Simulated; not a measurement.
Reaction (redistribution): `O[Si]1(F)CS1` + `[OH][SbH][SiH3]` → `F[Si]1([SiH3])CS1` + `[OH][SbH][OH]`

Program: an electronic-structure code. Geometries: PBE0-D4/def2-TZVP. ΔE: electronic, gas phase. CCSD(T)/CBS is the MP2 limit (def2-TZVPP, def2-QZVPP) plus CCSD(T) − MP2 in def2-TZVPP, frozen cores. Functionals use def2-TZVPP. B3LYP here is the variant with VWN-RPA as its local correlation; programs differ in this. Elements past krypton have def2 core potentials. For Sb outer-core shells are correlated without core-valence functions, which leaves a few kJ/mol of doubt a bond. One conformer a species, not always the lowest.

CCSD(T)/CBS gives +95.6 kJ/mol.

(1) Another level gave +93.3 kJ/mol. Which?
A. MP2/def2-TZVPP
B. PBE/def2-TZVPP
C. B3LYP-D4/def2-TZVPP
D. BHLYP-D4/def2-TZVPP

Largest T1 diagnostic among the species: 0.015.

Answers

(1) C. B3LYP-D4 93.3, PBE 79.8, MP2/def2-TZVPP 101.3, BHLYP-D4 106.3 kJ/mol.

From PBE to PBE0 (25 % exact exchange), in def2-TZVPP and without D4, ΔE moves by +13.9 kJ/mol. Leaving LDA and LC-ωPBE aside and taking each functional with its dispersion term where it has one, the values, not all of them listed here, spread over 27.1 kJ/mol, from revPBE-D4 to BHLYP-D4. LDA lies +10.2 kJ/mol from PBE without D4. In def2-TZVPP, CCSD(T) changes the Hartree–Fock value by −18.1 kJ/mol (the triples alone add −4.3 kJ/mol) and MP2 changes it by −15.6 kJ/mol.

CCSD(T)/CBS has its own doubt, a few kJ/mol and more with outer-core shells, so smaller differences from it don't rank the levels.

Wall times of runs on species here (6 to 10 atoms): PBE-D4/def2-TZVPP single point (4 runs), 1.6 to 3.3 s each; LC-wPBE/def2-TZVPP single point (4 runs), 1.7 to 3.9 s each; MP2/def2-QZVPP single point (4 runs), 8.5 to 24 s each; PBE0-D4/def2-TZVP vibrational analysis (4 runs), 51 s to 4.1 min each. They ran on 2 to 4 threads of various Arm Neoverse and Intel Xeon processors (where recorded). Some hosts were shared, so the times are rough. The program was a development build.
